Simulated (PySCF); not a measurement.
trans-dichloroethylene cation (C2H2Cl2), SMILES Cl/C=C/Cl (connectivity only; charge and spin as stated), charge +1, multiplicity 2.

Geometry optimised at PBE0-D3(BJ)/def2-SVP. The spin state was assumed, not searched.

Calculation: PBE0-D3(BJ)/def2-SVP in PySCF 2.14.0.

Frequencies are harmonic and unscaled.

| mode | ν (cm⁻¹) | IR (km/mol) | moving atoms (share of kinetic energy) |
|---|---|---|---|
| 1 | 168 | 5.7 | C 63 %, Cl 27 %, H 10 % |
| 2 | 248 | 9.5 | C 64 %, Cl 26 %, H 10 % |
| 3 | 371 | 0.0 | Cl 87 %, C 10 % |
| 4 | 845 | 47.0 | H 88 %, C 12 % |
| 5 | 872 | 0.0 | H 52 %, C 47 % |
| 6 | 967 | 0.0 | C 65 %, H 18 %, Cl 17 % |
| 7 | 989 | 184.5 | C 64 %, Cl 27 %, H 9 % |
| 8 | 1247 | 8.1 | H 85 %, C 15 % |
| 9 | 1269 | 0.0 | H 69 %, C 31 % |
| 10 | 1505 | 0.0 | C 81 %, H 19 % |
| 11 | 3200 | 75.2 | H 92 % |
| 12 | 3204 | 0.0 | H 91 %, C 9 % |
